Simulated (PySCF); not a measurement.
Isomers of C4H5F3SSi, one GFN2-xTB conformer each. Single-point energies are computed at PBE0/pcSseg-1 (PySCF, gas phase, no added dispersion term), electronic only.

```
                   SMILES  GFN2-xTB relative energy (kJ/mol)
    FC(F)(F)CC1=C[SiH2]S1                                0.0
FC(F)=C(F)S[C@H]1C[SiH2]1                              254.6
   CC#C[Si@@H](S)C(F)(F)F                               84.2
```

Conformers: `[F:1][C:2]([F:3])([F:4])[CH2:5][C:6]1=[CH:7][SiH2:8][S:9]1` with C2–C5–C6–C7 1°; `[F:1][C:2]([F:3])=[C:4]([F:5])[S:6][C@H:7]1[CH2:8][SiH2:9]1` with C2–C4–S6–C7 -31°, C4–S6–C7–C8 -135°; `[CH3:1][C:2]#[C:3][Si@@H:4]([SH:5])[C:6]([F:7])([F:8])[F:9]` with C3–Si4–S5–H 91°.

Problem. What does PBE0/pcSseg-1 give for the same structures?

Solution. 
```
                   SMILES  PBE0/pcSseg-1 E (Eh)  PBE0/pcSseg-1 (kJ/mol)  GFN2-xTB (kJ/mol)  point group
    FC(F)(F)CC1=C[SiH2]S1           -1141.85590                     0.0                0.0           Cs
   CC#C[Si@@H](S)C(F)(F)F           -1141.83760                    48.0               84.2           C1
FC(F)=C(F)S[C@H]1C[SiH2]1           -1141.74830                   282.5              254.6           C1
```

Both levels put the same isomer lowest; measured from each level's own lowest isomer, the values differ by up to 36.2 kJ/mol (CC#C[Si@@H](S)C(F)(F)F: 84.2 against 48.0). As drawn, the lowest has a four-membered ring, which the highest lacks; the highest has a three-membered ring, which the lowest lacks.

Problem. Which frontier levels, dipoles and rotational constants go with these structures?

Solution. 
| SMILES | HOMO (eV, PBE0/pcSseg-1) | LUMO (eV) | dipole (D) | A, B, C (MHz) |
| --- | --- | --- | --- | --- |
| FC(F)(F)CC1=C[SiH2]S1 | -6.55 | -0.77 | 1.93 | 2702, 621.6, 559.7 |
| CC#C[Si@@H](S)C(F)(F)F | -7.74 | -0.74 | 3.19 | 1304, 790.3, 568.1 |
| FC(F)=C(F)S[C@H]1C[SiH2]1 | -6.49 | -0.47 | 2.88 | 1726, 837.9, 676.4 |

Cost: 3 timed runs behind this (PBE0/pcSseg-1 NMR shielding; inputs of 14 atoms) took 51 to 65 s of wall time each, on one thread of Arm Neoverse N1. The hosts were shared, so the times are rough.
